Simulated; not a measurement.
The numbers below are computed, except where a source is named.
Ru V, configuration [Kr] 4d4. Code: a radial shooting solver on a logarithmic mesh with Libxc functionals. Model: Dirac Kohn-Sham, exchange-only PBE, spin-unpolarised, spherical densities, finite nucleus; open shells are shared between the two j in proportion to 2j + 1; Fermi nuclear charge, rms radius 4.4809 fm.

Unscreened Slater integrals over Kohn-Sham orbitals (cm^-1). Large and small components are both included.

| integral | value |
|---|---|
| F0(4d5/2,4d5/2) | 143170 |
| F2(4d5/2,4d5/2) | 72727 |
| F4(4d5/2,4d5/2) | 47967 |
| F0(4d5/2,4d3/2) | 143740 |
| F2(4d5/2,4d3/2) | 73000 |
| G2(4d5/2,4d3/2) | 72969 |
| G4(4d5/2,4d3/2) | 48127 |
| F0(4d5/2,4p3/2) | 157980 |
| F2(4d5/2,4p3/2) | 79141 |
| G1(4d5/2,4p3/2) | 99648 |
| G3(4d5/2,4p3/2) | 61252 |
| F0(4d5/2,4p1/2) | 159430 |
| G3(4d5/2,4p1/2) | 60743 |
| F0(4d3/2,4d3/2) | 144310 |
| F2(4d3/2,4d3/2) | 73283 |
| F0(4d3/2,4p3/2) | 158760 |
| F2(4d3/2,4p3/2) | 79715 |
| G1(4d3/2,4p3/2) | 100560 |
| G3(4d3/2,4p3/2) | 61831 |
| F0(4d3/2,4p1/2) | 160240 |
| G1(4d3/2,4p1/2) | 99973 |
| F0(4p3/2,4p3/2) | 178770 |
| F2(4p3/2,4p3/2) | 94214 |
| F0(4p3/2,4p1/2) | 180960 |
| G2(4p3/2,4p1/2) | 95139 |
| F0(4p1/2,4p1/2) | 183250 |

Run time: the run behind this took 0.15 s of wall time on one thread (processor not recorded).
